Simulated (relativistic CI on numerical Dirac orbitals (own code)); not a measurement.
## Line list: Forbidden lines, Cf88+

Method of calculation: Dirac-Coulomb-Breit CI, KLI orbitals optimised for each configuration, QED by a radiative potential, unscaled Slater integrals (own radial code, finite nucleus).

CI space (outside the closed core 1s2): 2s²2p⁶, 2s²2p⁵3s, 2s²2p⁵3p, 2s²2p⁵3d, 2s2p⁶3s, 2s2p⁶3p, 2s2p⁶3d, 2s²2p⁵4s, 2s²2p⁵4p, 2s²2p⁵4d, 2s²2p⁵4f, 2s²2p⁴3s², 2s²2p⁴3s3p, 2s²2p⁵5s, 2s²2p⁴3s3d, 2s²2p⁵5p, 2s²2p⁴3p², 2s²2p⁵5d, 2s²2p⁵5f, 2s²2p⁵5g, 2s²2p⁴3p3d, 2s2p⁶4s, 2s2p⁵3s², 2s²2p⁴3d², 2s2p⁶4p, 2s2p⁶4d, 2s2p⁶4f, 2s2p⁵3s3p, 2s2p⁵3s3d, 2s2p⁵3p², 2s2p⁵3p3d, 2s2p⁶5s, 2s2p⁶5p, 2s2p⁶5d, 2s2p⁶5f, 2s2p⁶5g. Levels of other configurations are missing.

```tsv
λ vac (Å)	Lower	Upper	Type	A (s⁻¹)	E lower (eV)	E upper (eV)
0.4384	2s²2p⁶ ¹S0 [1]	2s2p⁶4d ¹D2 [117]	E2	2.31e+13	0.0	28279.1
0.4500	2s²2p⁶ ¹S0 [1]	2s²2p⁵4f ³F2 [109]	E2	2.61e+13	0.0	27551.5
0.4545	2s²2p⁶ ¹S0 [1]	2s²2p⁵4p ³D2 [99]	E2	3.36e+12	0.0	27276.8
0.5026	2s²2p⁶ ¹S0 [1]	2s²2p⁵5f ¹D2 [83]	E2	3.16e+13	0.0	24668.4
0.5403	2s²2p⁶ ¹S0 [1]	2s2p⁶3d ¹D2 [61]	E2	8.17e+13	0.0	22948.7
0.5481	2s²2p⁶ ¹S0 [1]	2s2p⁶3d ³D2 [59]	E2	4.71e+13	0.0	22620.3
0.5576	2s²2p⁶ ¹S0 [1]	2s²2p⁵4f ¹D2 [53]	E2	4.89e+13	0.0	22233.3
0.5594	2s²2p⁶ ¹S0 [1]	2s²2p⁵3d ³P°2 [46]	M2	3.22e+11	0.0	22162.6
0.5738	2s²2p⁶ ¹S0 [1]	2s²2p⁵3p ³P1 [31]	M1	7.54e+11	0.0	21606.8
0.5739	2s²2p⁶ ¹S0 [1]	2s²2p⁵3p ³D2 [30]	E2	7.18e+12	0.0	21605.1
0.7385	2s²2p⁶ ¹S0 [1]	2s²2p⁵3d ¹D°2 [15]	M2	1.34e+12	0.0	16788.9
0.7630	2s²2p⁶ ¹S0 [1]	2s²2p⁵3p ³P2 [8]	E2	5.45e+12	0.0	16249.1
0.8422	2s²2p⁶ ¹S0 [1]	2s²2p⁵3p ³P1 [5]	M1	6.89e+11	0.0	14721.3
0.8422	2s²2p⁶ ¹S0 [1]	2s²2p⁵3p ³D2 [4]	E2	5.06e+12	0.0	14720.9
1.5671	2s²2p⁵3d ³F°4 [14]	2s²2p⁵5g ³H°6 [90]	E2	5.55e+12	16776.7	24688.5
2.3012	2s²2p⁵3d ³F°4 [14]	2s²2p⁵3d ³F°3 [47]	M1	8.27e+11	16776.7	22164.6
2.3061	2s²2p⁵3p ³D3 [6]	2s²2p⁵3p ³D2 [30]	M1	8.98e+11	16228.6	21605.1
2.3072	2s²2p⁵3d ³F°3 [11]	2s²2p⁵3d ³F°2 [32]	M1	8.97e+11	16466.4	21840.2
2.3144	2s²2p⁵3s ¹P°1 [3]	2s²2p⁵3s ³P°0 [18]	M1	1.27e+12	14494.7	19851.9
2.3145	2s²2p⁵3p ³D2 [4]	2s²2p⁵3p ³D1 [20]	M1	1.06e+12	14720.9	20077.7
```

Terms are leading LS components. Brackets give the number of a level in order of energy, since labels repeat. The list gives strong lines, with weight on those to low levels, among the lowest 121 of 838 levels, so that lines to higher ones, which can be the strongest, are missing. Levels whose partners in the same complex of configurations lie outside the list can be far off, and so can their lines. Rates are taken at the computed energies, electric ones in the length gauge.

At this charge energies of transitions that change n are usually good to better than 1 %, and those within a shell (Δn = 0) to a few per cent.

LS names give the leading component of a level, which can be under half, so a name can repeat, a term be missing and a line seem to break the LS rules.

Time and hardware: the calculation behind this took 2.5 s of wall time on one thread (processor not recorded).
